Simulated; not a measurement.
**Molecular dynamics of AlF4, charge -1**

Input:

```yaml
crystal:
  periodic: [false, false, false]
  atoms:
    - { symbol: F, position_ang: [0.313226, -0.221344, -1.645064] }
    - { symbol: F, position_ang: [1.18411, 1.001192, 0.669701] }
    - { symbol: Al, position_ang: [-1.9e-05, 7.0e-06, -5.4e-05] }
    - { symbol: F, position_ang: [-1.518145, 0.71561, 0.190646] }
    - { symbol: F, position_ang: [0.020826, -1.495566, 0.784771] }
total_charge: -1
basis:
  gaussian: { orbitals: STO-3G }
hamiltonian:
  xc: pbe
md:
  timestep: 1.0
  n_steps: 250
  ensemble: nvt_nose_hoover
  temperature: 300.0
  initial_velocities: maxwell_boltzmann
  seed: 526135
  nose_hoover: { tau: 100.0, chain_length: 3 }
scf:
  lower_state_search: "off"
```

Command:

```bash
$ dft run input.yaml --threads 1 --pin off --max-ram 2048MiB --backend cpu --events-out ev --progress --plain --runs-dir out
```

It starts from a relaxed structure.

Output, in part (one step line in 3, the closing report, with atoms numbered from 0; the dipole of an ion depends on the origin):

```
md step     0: t =     0.00 fs  T =   300.0 K  F+E_penalty+E_count = -17212.67644809 eV  E_kin = 0.116334 eV  conserved = -17212.56011409 eV  (10 SCF iters)
md step     3: t =     3.00 fs  T =   255.7 K  F+E_penalty+E_count = -17212.65913728 eV  E_kin = 0.099136 eV  conserved = -17212.56000341 eV  (15 SCF iters)
md step     6: t =     6.00 fs  T =   161.9 K  F+E_penalty+E_count = -17212.62251995 eV  E_kin = 0.062790 eV  conserved = -17212.55975702 eV  (15 SCF iters)
md step     9: t =     9.00 fs  T =   102.3 K  F+E_penalty+E_count = -17212.59919810 eV  E_kin = 0.039660 eV  conserved = -17212.55961858 eV  (11 SCF iters)
md step    12: t =    12.00 fs  T =   123.9 K  F+E_penalty+E_count = -17212.60758657 eV  E_kin = 0.048039 eV  conserved = -17212.55972349 eV  (11 SCF iters)
md step    15: t =    15.00 fs  T =   192.2 K  F+E_penalty+E_count = -17212.63411532 eV  E_kin = 0.074544 eV  conserved = -17212.55995101 eV  (15 SCF iters)
md step    18: t =    18.00 fs  T =   229.7 K  F+E_penalty+E_count = -17212.64845178 eV  E_kin = 0.089085 eV  conserved = -17212.56008183 eV  (15 SCF iters)
md step    21: t =    21.00 fs  T =   189.9 K  F+E_penalty+E_count = -17212.63256843 eV  E_kin = 0.073649 eV  conserved = -17212.56000884 eV  (15 SCF iters)
md step    24: t =    24.00 fs  T =    96.7 K  F+E_penalty+E_count = -17212.59591358 eV  E_kin = 0.037501 eV  conserved = -17212.55979156 eV  (11 SCF iters)
md step    27: t =    27.00 fs  T =    24.3 K  F+E_penalty+E_count = -17212.56752935 eV  E_kin = 0.009432 eV  conserved = -17212.55961266 eV  (11 SCF iters)
md step    30: t =    30.00 fs  T =    33.6 K  F+E_penalty+E_count = -17212.57109747 eV  E_kin = 0.013037 eV  conserved = -17212.55964556 eV  (11 SCF iters)
md step    33: t =    33.00 fs  T =   114.1 K  F+E_penalty+E_count = -17212.60224211 eV  E_kin = 0.044229 eV  conserved = -17212.55987088 eV  (11 SCF iters)
md step    36: t =    36.00 fs  T =   190.0 K  F+E_penalty+E_count = -17212.63124257 eV  E_kin = 0.073688 eV  conserved = -17212.56007696 eV  (15 SCF iters)
md step    39: t =    39.00 fs  T =   190.9 K  F+E_penalty+E_count = -17212.63066579 eV  E_kin = 0.074023 eV  conserved = -17212.56006715 eV  (15 SCF iters)
md step    42: t =    42.00 fs  T =   119.0 K  F+E_penalty+E_count = -17212.60180298 eV  E_kin = 0.046164 eV  conserved = -17212.55983572 eV  (15 SCF iters)
md step    45: t =    45.00 fs  T =    52.3 K  F+E_penalty+E_count = -17212.57525734 eV  E_kin = 0.020288 eV  conserved = -17212.55960202 eV  (11 SCF iters)
md step    48: t =    48.00 fs  T =    69.3 K  F+E_penalty+E_count = -17212.58153407 eV  E_kin = 0.026866 eV  conserved = -17212.55962158 eV  (11 SCF iters)
md step    51: t =    51.00 fs  T =   165.4 K  F+E_penalty+E_count = -17212.61828915 eV  E_kin = 0.064126 eV  conserved = -17212.55987357 eV  (15 SCF iters)
md step    54: t =    54.00 fs  T =   256.6 K  F+E_penalty+E_count = -17212.65237452 eV  E_kin = 0.099507 eV  conserved = -17212.56008757 eV  (15 SCF iters)
md step    57: t =    57.00 fs  T =   266.1 K  F+E_penalty+E_count = -17212.65408348 eV  E_kin = 0.103177 eV  conserved = -17212.56006779 eV  (15 SCF iters)
md step    60: t =    60.00 fs  T =   194.3 K  F+E_penalty+E_count = -17212.62428968 eV  E_kin = 0.075343 eV  conserved = -17212.55984519 eV  (15 SCF iters)
md step    63: t =    63.00 fs  T =   113.6 K  F+E_penalty+E_count = -17212.59159585 eV  E_kin = 0.044050 eV  conserved = -17212.55961817 eV  (11 SCF iters)
md step    66: t =    66.00 fs  T =   101.5 K  F+E_penalty+E_count = -17212.58605067 eV  E_kin = 0.039373 eV  conserved = -17212.55958742 eV  (11 SCF iters)
md step    69: t =    69.00 fs  T =   170.8 K  F+E_penalty+E_count = -17212.61193901 eV  E_kin = 0.066244 eV  conserved = -17212.55977818 eV  (11 SCF iters)
md step    72: t =    72.00 fs  T =   258.1 K  F+E_penalty+E_count = -17212.64399656 eV  E_kin = 0.100088 eV  conserved = -17212.56001129 eV  (15 SCF iters)
md step    75: t =    75.00 fs  T =   281.5 K  F+E_penalty+E_count = -17212.65048946 eV  E_kin = 0.109160 eV  conserved = -17212.56007772 eV  (15 SCF iters)
md step    78: t =    78.00 fs  T =   214.2 K  F+E_penalty+E_count = -17212.62172957 eV  E_kin = 0.083052 eV  conserved = -17212.55990054 eV  (15 SCF iters)
md step    81: t =    81.00 fs  T =   113.7 K  F+E_penalty+E_count = -17212.58084839 eV  E_kin = 0.044098 eV  conserved = -17212.55961454 eV  (11 SCF iters)
md step    84: t =    84.00 fs  T =    76.4 K  F+E_penalty+E_count = -17212.56534016 eV  E_kin = 0.029634 eV  conserved = -17212.55950231 eV  (10 SCF iters)
md step    87: t =    87.00 fs  T =   142.8 K  F+E_penalty+E_count = -17212.59010156 eV  E_kin = 0.055373 eV  conserved = -17212.55969210 eV  (11 SCF iters)
md step    90: t =    90.00 fs  T =   252.5 K  F+E_penalty+E_count = -17212.63058181 eV  E_kin = 0.097915 eV  conserved = -17212.55997715 eV  (15 SCF iters)
md step    93: t =    93.00 fs  T =   306.1 K  F+E_penalty+E_count = -17212.64799544 eV  E_kin = 0.118685 eV  conserved = -17212.56007843 eV  (15 SCF iters)
md step    96: t =    96.00 fs  T =   259.8 K  F+E_penalty+E_count = -17212.62636373 eV  E_kin = 0.100749 eV  conserved = -17212.55991953 eV  (15 SCF iters)
md step    99: t =    99.00 fs  T =   160.7 K  F+E_penalty+E_count = -17212.58502027 eV  E_kin = 0.062309 eV  conserved = -17212.55963459 eV  (15 SCF iters)
md step   102: t =   102.00 fs  T =   103.9 K  F+E_penalty+E_count = -17212.56123664 eV  E_kin = 0.040308 eV  conserved = -17212.55946658 eV  (11 SCF iters)
md step   105: t =   105.00 fs  T =   149.7 K  F+E_penalty+E_count = -17212.57748760 eV  E_kin = 0.058046 eV  conserved = -17212.55957408 eV  (11 SCF iters)
md step   108: t =   108.00 fs  T =   265.6 K  F+E_penalty+E_count = -17212.61989236 eV  E_kin = 0.103000 eV  conserved = -17212.55986078 eV  (15 SCF iters)
md step   111: t =   111.00 fs  T =   353.2 K  F+E_penalty+E_count = -17212.64968588 eV  E_kin = 0.136975 eV  conserved = -17212.56006609 eV  (15 SCF iters)
md step   114: t =   114.00 fs  T =   334.4 K  F+E_penalty+E_count = -17212.63745663 eV  E_kin = 0.129687 eV  conserved = -17212.56000430 eV  (15 SCF iters)
md step   117: t =   117.00 fs  T =   221.6 K  F+E_penalty+E_count = -17212.58950100 eV  E_kin = 0.085918 eV  conserved = -17212.55970181 eV  (15 SCF iters)
md step   120: t =   120.00 fs  T =   112.8 K  F+E_penalty+E_count = -17212.54477427 eV  E_kin = 0.043732 eV  conserved = -17212.55941933 eV  (11 SCF iters)
md step   123: t =   123.00 fs  T =   104.9 K  F+E_penalty+E_count = -17212.54031156 eV  E_kin = 0.040672 eV  conserved = -17212.55943856 eV  (11 SCF iters)
md step   126: t =   126.00 fs  T =   197.8 K  F+E_penalty+E_count = -17212.57449521 eV  E_kin = 0.076712 eV  conserved = -17212.55972280 eV  (15 SCF iters)
md step   129: t =   129.00 fs  T =   297.3 K  F+E_penalty+E_count = -17212.60964305 eV  E_kin = 0.115295 eV  conserved = -17212.55998049 eV  (15 SCF iters)
md step   132: t =   132.00 fs  T =   307.0 K  F+E_penalty+E_count = -17212.60889578 eV  E_kin = 0.119049 eV  conserved = -17212.55999921 eV  (15 SCF iters)
md step   135: t =   135.00 fs  T =   208.6 K  F+E_penalty+E_count = -17212.56669852 eV  E_kin = 0.080874 eV  conserved = -17212.55976612 eV  (15 SCF iters)
md step   138: t =   138.00 fs  T =    75.8 K  F+E_penalty+E_count = -17212.51286969 eV  E_kin = 0.029383 eV  conserved = -17212.55943715 eV  (11 SCF iters)
md step   141: t =   141.00 fs  T =    21.2 K  F+E_penalty+E_count = -17212.49100353 eV  E_kin = 0.008233 eV  conserved = -17212.55928916 eV  (11 SCF iters)
md step   144: t =   144.00 fs  T =   100.4 K  F+E_penalty+E_count = -17212.52112095 eV  E_kin = 0.038920 eV  conserved = -17212.55948291 eV  (11 SCF iters)
md step   147: t =   147.00 fs  T =   252.8 K  F+E_penalty+E_count = -17212.57800937 eV  E_kin = 0.098047 eV  conserved = -17212.55984853 eV  (15 SCF iters)
md step   150: t =   150.00 fs  T =   351.8 K  F+E_penalty+E_count = -17212.61208047 eV  E_kin = 0.136417 eV  conserved = -17212.56005426 eV  (15 SCF iters)
md step   153: t =   153.00 fs  T =   317.5 K  F+E_penalty+E_count = -17212.59381053 eV  E_kin = 0.123110 eV  conserved = -17212.55990131 eV  (15 SCF iters)
md step   156: t =   156.00 fs  T =   194.1 K  F+E_penalty+E_count = -17212.54209464 eV  E_kin = 0.075279 eV  conserved = -17212.55948200 eV  (15 SCF iters)
md step   159: t =   159.00 fs  T =   121.2 K  F+E_penalty+E_count = -17212.51155485 eV  E_kin = 0.046982 eV  conserved = -17212.55919021 eV  (11 SCF iters)
md step   162: t =   162.00 fs  T =   200.4 K  F+E_penalty+E_count = -17212.54052178 eV  E_kin = 0.077719 eV  conserved = -17212.55934679 eV  (11 SCF iters)
md step   165: t =   165.00 fs  T =   386.2 K  F+E_penalty+E_count = -17212.60936855 eV  E_kin = 0.149775 eV  conserved = -17212.55977347 eV  (15 SCF iters)
md step   168: t =   168.00 fs  T =   532.0 K  F+E_penalty+E_count = -17212.66067160 eV  E_kin = 0.206283 eV  conserved = -17212.56005288 eV  (15 SCF iters)
md step   171: t =   171.00 fs  T =   529.0 K  F+E_penalty+E_count = -17212.65364310 eV  E_kin = 0.205124 eV  conserved = -17212.55997367 eV  (15 SCF iters)
md step   174: t =   174.00 fs  T =   394.0 K  F+E_penalty+E_count = -17212.59641111 eV  E_kin = 0.152778 eV  conserved = -17212.55959076 eV  (15 SCF iters)
md step   177: t =   177.00 fs  T =   255.4 K  F+E_penalty+E_count = -17212.53945572 eV  E_kin = 0.099049 eV  conserved = -17212.55920153 eV  (15 SCF iters)
md step   180: t =   180.00 fs  T =   247.6 K  F+E_penalty+E_count = -17212.53439271 eV  E_kin = 0.096029 eV  conserved = -17212.55917688 eV  (11 SCF iters)
md step   183: t =   183.00 fs  T =   382.6 K  F+E_penalty+E_count = -17212.58463703 eV  E_kin = 0.148355 eV  conserved = -17212.55956204 eV  (15 SCF iters)
md step   186: t =   186.00 fs  T =   530.7 K  F+E_penalty+E_count = -17212.63913641 eV  E_kin = 0.205813 eV  conserved = -17212.55999557 eV  (15 SCF iters)
md step   189: t =   189.00 fs  T =   539.6 K  F+E_penalty+E_count = -17212.63912162 eV  E_kin = 0.209232 eV  conserved = -17212.56009086 eV  (15 SCF iters)
md step   192: t =   192.00 fs  T =   373.1 K  F+E_penalty+E_count = -17212.57160186 eV  E_kin = 0.144678 eV  conserved = -17212.55971724 eV  (15 SCF iters)
md step   195: t =   195.00 fs  T =   159.5 K  F+E_penalty+E_count = -17212.48691060 eV  E_kin = 0.061867 eV  conserved = -17212.55916391 eV  (15 SCF iters)
md step   198: t =   198.00 fs  T =    85.5 K  F+E_penalty+E_count = -17212.45752316 eV  E_kin = 0.033160 eV  conserved = -17212.55902079 eV  (11 SCF iters)
md step   201: t =   201.00 fs  T =   201.8 K  F+E_penalty+E_count = -17212.50236646 eV  E_kin = 0.078261 eV  conserved = -17212.55944880 eV  (15 SCF iters)
md step   204: t =   204.00 fs  T =   368.6 K  F+E_penalty+E_count = -17212.56609129 eV  E_kin = 0.142946 eV  conserved = -17212.55994433 eV  (15 SCF iters)
md step   207: t =   207.00 fs  T =   411.9 K  F+E_penalty+E_count = -17212.58112391 eV  E_kin = 0.159737 eV  conserved = -17212.56004725 eV  (15 SCF iters)
md step   210: t =   210.00 fs  T =   287.3 K  F+E_penalty+E_count = -17212.53098151 eV  E_kin = 0.111426 eV  conserved = -17212.55970538 eV  (15 SCF iters)
md step   213: t =   213.00 fs  T =   109.2 K  F+E_penalty+E_count = -17212.46061624 eV  E_kin = 0.042338 eV  conserved = -17212.55919519 eV  (15 SCF iters)
md step   216: t =   216.00 fs  T =    51.7 K  F+E_penalty+E_count = -17212.43782520 eV  E_kin = 0.020032 eV  conserved = -17212.55898165 eV  (11 SCF iters)
md step   219: t =   219.00 fs  T =   188.2 K  F+E_penalty+E_count = -17212.49062437 eV  E_kin = 0.072983 eV  conserved = -17212.55930371 eV  (15 SCF iters)
md step   222: t =   222.00 fs  T =   412.3 K  F+E_penalty+E_count = -17212.57676146 eV  E_kin = 0.159890 eV  conserved = -17212.55985054 eV  (15 SCF iters)
md step   225: t =   225.00 fs  T =   536.0 K  F+E_penalty+E_count = -17212.62308363 eV  E_kin = 0.207847 eV  conserved = -17212.56012163 eV  (15 SCF iters)
md step   228: t =   228.00 fs  T =   462.8 K  F+E_penalty+E_count = -17212.59277528 eV  E_kin = 0.179451 eV  conserved = -17212.55986977 eV  (15 SCF iters)
md step   231: t =   231.00 fs  T =   278.8 K  F+E_penalty+E_count = -17212.51981841 eV  E_kin = 0.108100 eV  conserved = -17212.55928075 eV  (15 SCF iters)
md step   234: t =   234.00 fs  T =   183.1 K  F+E_penalty+E_count = -17212.48182337 eV  E_kin = 0.071006 eV  conserved = -17212.55894965 eV  (11 SCF iters)
md step   237: t =   237.00 fs  T =   286.7 K  F+E_penalty+E_count = -17212.52168485 eV  E_kin = 0.111159 eV  conserved = -17212.55926145 eV  (15 SCF iters)
md step   240: t =   240.00 fs  T =   488.4 K  F+E_penalty+E_count = -17212.59947265 eV  E_kin = 0.189381 eV  conserved = -17212.55983407 eV  (15 SCF iters)
md step   243: t =   243.00 fs  T =   591.9 K  F+E_penalty+E_count = -17212.63871219 eV  E_kin = 0.229514 eV  conserved = -17212.56009124 eV  (15 SCF iters)
md step   246: t =   246.00 fs  T =   501.1 K  F+E_penalty+E_count = -17212.60250126 eV  E_kin = 0.194316 eV  conserved = -17212.55985767 eV  (15 SCF iters)
md step   249: t =   249.00 fs  T =   294.0 K  F+E_penalty+E_count = -17212.52128869 eV  E_kin = 0.113992 eV  conserved = -17212.55933098 eV  (15 SCF iters)
md step   250: t =   250.00 fs  T =   230.3 K  F+E_penalty+E_count = -17212.49635672 eV  E_kin = 0.089297 eV  conserved = -17212.55916520 eV  (15 SCF iters)
Total energy: -17212.49636826 eV, -632.5475744843 hartree
Atom 0 at     0.282161    -0.150570    -1.607618 Å, force     0.208899    -0.337664    -0.874066 eV/Å
Atom 1 at     1.246868     1.028763     0.643930 Å, force    -1.394580    -1.102954    -0.426238 eV/Å
Atom 2 at    -0.032086    -0.021163     0.018559 Å, force     2.911351     0.133876     1.172847 eV/Å
Atom 3 at    -1.499391     0.689267     0.123296 Å, force    -1.649079     0.721075     0.416934 eV/Å
Atom 4 at     0.015921    -1.537502     0.814012 Å, force    -0.076590     0.585666    -0.289477 eV/Å
Dipole moment:    -0.078848    -0.039570     0.017407 e Å
```

The run went to its last step. The conserved energy stayed within 0.24 meV per atom of its start (net change 0.19 meV per atom), so the integration is sound. A run of 0.25 ps of so small a system gives no equilibrium averages. Limits of this set-up: minimal basis, an anion without diffuse functions.

The same pairs are bonded in the first frame and the last. Pairs count as bonded within 1.25 times the sum of covalent radii (0.12 Å more for H–H).

Last frame:

```xyz
5
Properties=species:S:1:pos:R:3
F 0.282 -0.151 -1.608
F 1.247 1.029 0.644
Al -0.032 -0.021 0.019
F -1.499 0.689 0.123
F 0.016 -1.538 0.814
```

The run took 2.7 min on 1 thread of Arm Neoverse V2, on a shared host, peak memory 0.075 GiB.
